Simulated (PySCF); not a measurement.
A GIAO shielding run with PySCF 2.14.0 with density-fitted response routines (density fitting, non-relativistic, gas phase) on `C=C/C=C\[Si]([SiH3])([SiH3])[SiH2]F`, C4H13FSi4:

```
$ OMP_NUM_THREADS=1 python probes_run.py task.json out

{"job": {"kind": "nmr", "xc": "PBE0", "basis": "pcSseg-1"}, "charge": 0, "multiplicity": 1}
C      1.702285     0.547847    -3.175324
C      1.158649     0.314738    -1.983990
C      1.901885    -0.183238    -0.853371
C      1.384834    -0.426090     0.356153
Si    -0.425334    -0.182535     0.875802
Si    -0.857077     2.128848     0.877581
Si    -1.803186    -1.398203    -0.591346
Si    -0.527194    -1.059227     3.029302
F     -2.100760    -0.923149     3.391474
H      1.125130     0.919819    -4.004053
H      2.749853     0.374446    -3.361621
H      0.104542     0.500558    -1.825155
H      2.956097    -0.360960    -1.042894
H      2.069489    -0.796310     1.111618
H      0.243501     2.913021     1.446462
H     -1.083813     2.662593    -0.470268
H     -2.054889     2.436949     1.662428
H     -1.039500    -2.308106    -1.449988
H     -2.555812    -0.514336    -1.490130
H     -2.788624    -2.209046     0.125991
H      0.107271    -0.335202     4.129000
H     -0.277758    -2.483817     3.241478
```

Hardware: 1 thread of an Arm Neoverse V2, shared host. The job also computes population analyses, field gradients.

(1) How large is the calculation?

(2) How long does it take, and how much memory does it need?

## Answers

(1) 102 electrons, 246 basis functions and 1371 auxiliary functions.

(2) 120 s of wall time, with 14 SCF cycles and 5 response iterations; peak memory 1.1 GiB. Times on a shared host scatter by some tens of per cent.
